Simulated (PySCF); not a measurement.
Isomers of C6H16Sn, from PBE0-D3(BJ)/def2-SVP geometry optimisation, gas phase, def2 core potentials past Kr in PySCF. One conformer each, no zero-point energy, no frequencies.

Question: Which is lower in electronic energy at this level?
A. `[H][Sn]([CH3])([CH3])[CH2]CCC` (SnHMe2(nBu)): A = 3132, B = 644.5, C = 574.9 MHz, dipole 0.65 D
B. SnHEt3 (`[H][Sn]([CH2]C)([CH2]C)[CH2]C`): A = 1439, B = 1433, C = 783.6 MHz, dipole 0.73 D

Answer: A. That is SnHMe2(nBu) (`[H][Sn]([CH3])([CH3])[CH2]CCC`), 5.1 kcal/mol below the other.

| SMILES | mapped SMILES | E (Eh) | relative (kcal/mol) | relative (kJ/mol) | dipole (D) |
| --- | --- | --- | --- | --- | --- |
| [H][Sn]([CH3])([CH3])[CH2]CCC | – | -452.10646 | 0.0 | 0.0 | 0.65 |
| [H][Sn]([CH2]C)([CH2]C)[CH2]C | – | -452.09838 | 5.1 | 21.2 | 0.73 |

Cost: of two timed runs behind this (PBE0-D3(BJ)/def2-SVP geometry optimisation), the shorter took 2.6 min of wall time and the longer 13 min, on one thread of Arm Neoverse V1 or Intel Xeon at 2.5 GHz. Shared hosts.
